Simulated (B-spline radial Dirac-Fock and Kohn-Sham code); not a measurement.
# M4 emission of Es⁴⁺

System: Es⁴⁺ in the configuration [Rn] 5f9, inside a Watson sphere of charge -4 and radius 1.6 Å (a model of the Madelung potential; inside it an electron's potential energy is raised by 36.0 eV).

The run's input, task.json:

```json
{"items": [{
  "Z": 99,
  "q": 4,
  "cfg": [[1, 0, 2], [2, 0, 2], [2, 1, 6], [3, 0, 2], [3, 1, 6], [3, 2, 10], [4, 0, 2], [4, 1, 6], [4, 2, 10], [4, 3, 14], [5, 0, 2], [5, 1, 6], [5, 2, 10], [5, 3, 9], [6, 0, 2], [6, 1, 6]],
  "A": 252,
  "rrms": 5.8505,
  "watson": [-4, 1.6],
  "do": ["binding", "quiet", "decay"],
  "holes": ["K", "L1", "L2", "L3", "M1", "M2", "M3", "M4", "M5", "N1", "N2", "N3", "N4", "N5", "N6", "N7"]
}]}
```

Command: `python xray_run.py task.json out`

These are calculated numbers from an atomic code on a B-spline grid; the model is one-electron (LDA, Dirac) transition rates at Dirac-Fock energies.

```csv
line,multipole,energy (eV),width (meV),share (%)
Mζ2 (M4-N2),E1,2925.6,11.7,3.93
M4-N3,E1,3279.2,0.916,0.308
Mβ (M4-N6),E1,4055.0,260,87.7
M4-O2,E1,4262.5,2.86,0.963
M4-O3,E1,4351.9,0.227,0.0765
M4-P2,E1,4591.4,0.536,0.181
M4-O6,E1,4619.3,20.2,6.81
```

The listed lines hold 99.9 % of the radiative rate. The radiative width is 0.297 eV in the length form and 0.299 eV in the velocity form; the two differ because the transition energies are not eigenvalue differences of the potential that gave the orbitals.
